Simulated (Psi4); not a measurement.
trans-dichloroethylene (C2H2Cl2), singlet, at a GFN2-xTB geometry. Base run: MP2/aug-cc-pVDZ (Psi4).

Psi4 was given this input:
```
memory 2 GB

molecule {
0 1
Cl    2.10328556    0.36099099    0.01830268
C     0.55226406   -0.36482497   -0.00124048
C    -0.55226406    0.36482497    0.00124048
Cl   -2.10328556   -0.36099099   -0.01830268
H     0.55829032   -1.44326218   -0.01538865
H    -0.55829032    1.44326218    0.01538865
}

set {
  basis aug-cc-pvdz
}

energy('mp2')
print_variables()
```

The base run was repeated with changes; each row names its change, and settings that it needs were set with it.

```csv
change,ΔE vs base (mEh),MP2 correlation (Eh),basis functions,core-seconds (rough)
base,0.000,-0.58720,118,3
method = mp3,-33.653,-0.58720,118,7
method = scs-mp2,16.903,-0.58732,118,20
method = qcisd(t),-59.479,-0.58732,118,200
method = dlpno-mp2,0.542,-0.58666,118,8
freeze_core = on,20.467,-0.56673,118,3
method = fno-ccsd(t),-59.050,-0.58732,118,200
method = ccsd,-35.919,-0.58732,118,30
method = mp2.5,-16.826,-0.58720,118,9
method = cisd,60.010,-0.58732,118,50
```
